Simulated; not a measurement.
Reaction (substitution at a C–Si bond): `C=C[SiH2][SiH2]F` + `[SiH3]N[SiH2]Cl` → `C=CN([SiH3])[SiH2]Cl` + `F[SiH2][SiH3]`

Isolated molecules relaxed with PBE0-D4/def2-TZVP; ΔE leaves out vibrations. CCSD(T)/CBS adds triple-zeta CCSD(T) − MP2 to the extrapolated MP2 energy (def2 sets, frozen cores). DFT in def2-TZVPP. B3LYP here is the variant with VWN-RPA as its local correlation; programs differ in this. Each species was taken in one conformer, which may not be the lowest.

| level | ΔE (kcal/mol) | difference from CCSD(T)/CBS |
| --- | --- | --- |
| B3LYP-D4 | 11.9 | -1.3 |
| B2PLYP | 13.4 | 0.2 |
| B3LYP | 14.1 | 0.9 |
| HF/def2-TZVPP | 16.0 | 2.8 |
| SCS-MP2/def2-TZVPP | 12.9 | -0.3 |
| HF/def2-QZVPP | 16.1 | 2.9 |
| MP2/def2-QZVPP | 12.7 | -0.5 |
| SCS-MP2/def2-QZVPP | 13.4 | 0.2 |
| HF/CBS(def2) | 16.1 | 2.9 |
| MP2/CBS(def2) | 13.0 | -0.2 |
| CCSD(T)/CBS | 13.2 | 0 |

Largest T1 diagnostic among the species: 0.012.

In def2-TZVPP, CCSD(T) changes the Hartree–Fock value by −3.5 kcal/mol (the triples alone add −0.7 kcal/mol) and MP2 changes it by −3.7 kcal/mol. The D4 term adds −2.2 kcal/mol with B3LYP and −1.1 kcal/mol with PBE0; it sums over pairs of atoms, weighted by their polarisabilities, and B3LYP, whose exchange is more repulsive, gets the larger term.

CCSD(T)/CBS has its own doubt, a few kJ/mol and more with outer-core shells, so smaller differences from it don't rank the levels.

Wall times of runs on species here (8 to 14 atoms): PBE0-D4/def2-TZVPP single point (4 runs), 1.9 to 4.1 s each on 2 to 4 threads, plus one NVIDIA H100 GPU for one of the runs; PBE0-D4/def2-TZVP vibrational analysis (3 runs), 40 s to 3.4 min each on 2 to 4 threads. They ran on AMD EPYC 7R13 or Arm Neoverse V1 (where recorded). Some hosts and some GPUs were shared with other jobs. The program was a development build.
